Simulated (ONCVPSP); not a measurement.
## europium: ONCV pseudisation with LDA (Perdew-Wang 92), scalar-relativistic reference atom.

Input for ONCVPSP 4.0.1:

```
# ATOM AND REFERENCE CONFIGURATION
# atsym  z   nc   nv     iexc    psfile
  Eu 63.00    9    4  -001012      upf
#
#   n    l    f
    1    0    2.00
    2    0    2.00
    2    1    6.00
    3    0    2.00
    3    1    6.00
    3    2   10.00
    4    0    2.00
    4    1    6.00
    4    2   10.00
    4    3    7.00
    5    0    2.00
    5    1    6.00
    6    0    0.50
#
# PSEUDOPOTENTIAL AND OPTIMIZATION
# lmax
    3
#
#   l,   rc,      ep,       ncon, nbas, qcut
    0    1.75    0.00    3    7    8.20
    1    1.75    0.00    4    8    4.30
    2    1.40    0.25    3    6    6.10
    3    1.15    0.00    3    8   12.30
#
# LOCAL POTENTIAL
# lloc, lpopt,  rc(5),   dvloc0
    4    5    0.70    0.00
#
# VANDERBILT-KLEINMAN-BYLANDER PROJECTORs
# l, nproj, debl
    0    2    1.80
    1    2    1.10
    2    2    0.70
    3    2    1.90
#
# MODEL CORE CHARGE
# icmod, fcfact, rcfact
    2    0.55    0.90
#
# LOG DERIVATIVE ANALYSIS
# epsh1, epsh2, depsh
   -4.00    5.00    0.02
#
# OUTPUT GRID
# rlmax, drl
    6.00    0.01
#
# TEST CONFIGURATIONS
# ncnf
    4
# nvcnf
#   n    l    f
    4
    4    3    7.00
    5    0    2.00
    5    1    6.00
    6    0    2.00
#
    4
    4    3    7.00
    5    0    2.00
    5    1    6.00
    6    0    1.00
#
    4
    4    3    7.00
    5    0    2.00
    5    1    6.00
    6    0    0.00
#
    5
    4    3    6.00
    5    0    2.00
    5    1    6.00
    6    0    1.00
    5    2    1.00
#
```

Command:

```bash
oncvpsp.x < Eu.dat > Eu.out
```

The program printed (shortened: citation, most of the input echo, consistency checks and plot data are left out):

```
ONCVPSP  (Optimized Norm-Conservinng Vanderbilt PSeudopotential)
scalar-relativistic version 4.0.1

#   n    l    f        energy (Ha)
    1    0    2.00    -1.7762773E+03
    2    0    2.00    -2.9202735E+02
    2    1    6.00    -2.6033752E+02
    3    0    2.00    -6.4520372E+01
    3    1    6.00    -5.4658502E+01
    3    2   10.00    -4.1445257E+01
    4    0    2.00    -1.3077094E+01
    4    1    6.00    -9.8313370E+00
    4    2   10.00    -5.3094047E+00
    4    3    7.00    -4.6707318E-01
    5    0    2.00    -2.0098001E+00
    5    1    6.00    -1.2392330E+00
    6    0    0.50    -4.2107213E-01

Reference configufation results
  iterations    33
  all-electron total energy (Ha)   -1.08362666D+04

Begin loop to  construct optimized pseudo wave functions
and semi-local pseudopoentials for all angular momenta

Calculating optimized projector #   1

 for l=   0

    Fraction of norm inside rc  0.807409
    Optimizing pswf for qcut=   8.20 a_B^-1,  ecut=  33.60 Ha
    Residual kinetic energy error=  9.03D-08 Ha
 ERROR pspot:  first pseudo wave function has node,          program will stop
 ERROR pspot: try changing psp parameters for this l
```

The run stopped because the optimised pseudo-wave of the first projector has a node, so the radial equation cannot be inverted for a potential.

The run took about 0.29 s on one core of a shared server CPU.
